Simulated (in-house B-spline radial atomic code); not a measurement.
Successive ionisation energies of uranium; each step leads to the configuration of the next row (after the last: [Ne] 3s2 3p2). Dirac energy differences include first-order Breit, QED and recoil terms. NIST's values go from ground level to ground level; the uncertainty of those that are theory runs from under 0.1 % in few-electron ions to several per cent in heavy many-electron ones. Computed with an all-electron radial atomic-structure program (B-spline basis): Dirac-Hartree-Fock, average of the configuration, finite nuclei.

```tsv
ion	configuration	ionisation energy (eV)	tabulated value (eV)	computed minus tabulated (eV)	highest orbital	largest mean radius (bohr)
U58+	[Ar] 3d10 4s2 4p4	3855.8	3753	103	4p3/2	0.30848
U59+	[Ar] 3d10 4s2 4p3	3932.7	3827	106	4p3/2	0.30716
U60+	[Ar] 3d10 4s2 4p2	4010.1	4214	-204	4p3/2	0.30586
U61+	[Ar] 3d10 4s2 4p1	4088.0	4299	-211	4p3/2	0.30458
U62+	[Ar] 3d10 4s2	4512.6	4513	0	4s1/2	0.28563
U63+	[Ar] 3d10 4s1	4597.5	4598	0	4s1/2	0.28447
U64+	[Ar] 3d10	7468.2	7393	75	3d5/2	0.15175
U65+	[Ar] 3d9	7640.7	7550	91	3d5/2	0.15105
U66+	[Ar] 3d8	7814.9	7730	85	3d5/2	0.15036
U67+	[Ar] 3d7	7990.6	7910	81	3d5/2	0.14967
U68+	[Ar] 3d6	8167.9	8090	78	3d5/2	0.14898
U69+	[Ar] 3d5	8346.9	8260	87	3d5/2	0.1483
U70+	[Ar] 3d4	8527.4	8650	-123	3d5/2	0.14762
U71+	[Ar] 3d3	8709.5	8830	-120	3d5/2	0.14695
U72+	[Ar] 3d2	8893.3	9030	-137	3d5/2	0.14628
U73+	[Ar] 3d1	9078.6	9210	-131	3d5/2	0.14562
U74+	[Ne] 3s2 3p6	10055.3	9720	335	3p3/2	0.14496
U75+	[Ne] 3s2 3p5	10221.9	9870	352	3p3/2	0.14432
U76+	[Ne] 3s2 3p4	10389.5	10040	350	3p3/2	0.14372
U77+	[Ne] 3s2 3p3	10558.2	10200	358	3p3/2	0.14313
```

Where is the largest jump?

From U63+ to U64+, by a factor of 1.62 (4597.5 to 7468.2 eV); the highest orbital goes from 4s1/2 to 3d5/2.

Where a p, d or f electron is removed, the computed value is a mean over both j, so part of the spin-orbit splitting enters the gap to the tabulated one, beside averaging over terms, missing correlation and the tabulated value's own uncertainty.

Time and hardware: 21 timed runs behind this needed 0.25 to 0.87 s of wall time each (median 0.51 s), on one thread (processor not recorded).
